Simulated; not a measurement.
Species: Rn. Configuration: [Xe] 4f14 5d9.75 6s2 6p6 7p0.25 (fractional occupations, a model configuration).

All-electron calculation, scalar-relativistic Kohn-Sham, BLYP, spin-unpolarised, spherical densities, finite nucleus; Fermi nuclear charge, rms radius 5.6915 fm. Program: a radial shooting solver on a logarithmic mesh with Libxc functionals.

Energy parts (eV):
part                       energy
total                  -640775.98
kinetic                 734260.65
electron-nucleus      -1606901.33
Hartree                 243304.02
exchange-correlation    -11439.33

Orbitals (lengths in bohr, moments of r in powers of bohr; <r^-3> diverges for s and p1/2; r(max) is where P^2 peaks):
orbital  occ.  eigenvalue (eV)    r(max)  <r^-3>
1s          2        -98563.79  0.009128       -
2s          2        -17952.98   0.05343       -
2p          6        -15231.23   0.04490   35850
3s          2        -4405.332    0.1508       -
3p          6        -3635.334    0.1519    8470
3d         10        -2895.656    0.1239   995.3
4s          2        -1052.235    0.3375       -
4p          6        -800.0089    0.3576    2142
4d         10        -522.3717    0.3621   225.5
4f         14        -219.7428    0.3206   48.00
5s          2        -204.3750    0.7194       -
5p          6        -130.5707    0.8001   448.0
5d       9.75         -48.8241    0.9335   34.79
6s          2         -23.6876     1.636       -
6p          6          -9.1285     2.035   49.95
7p       0.25          -0.4439     10.19   1.019

The highest occupied level is 7p at -0.444 eV. Summed over all electrons, <r^2> = 117.5 bohr^2, which gives a Langevin (diamagnetic) susceptibility term of -93 x 10^-6 cm^3/mol. The density falls to 0.001 e/bohr^3 at r = 4.51 bohr. The electron density at the nucleus is 4.096e+06 e/bohr^3 (large components only).

Cost: the run behind this took 0.23 s of wall time on one thread (processor not recorded).
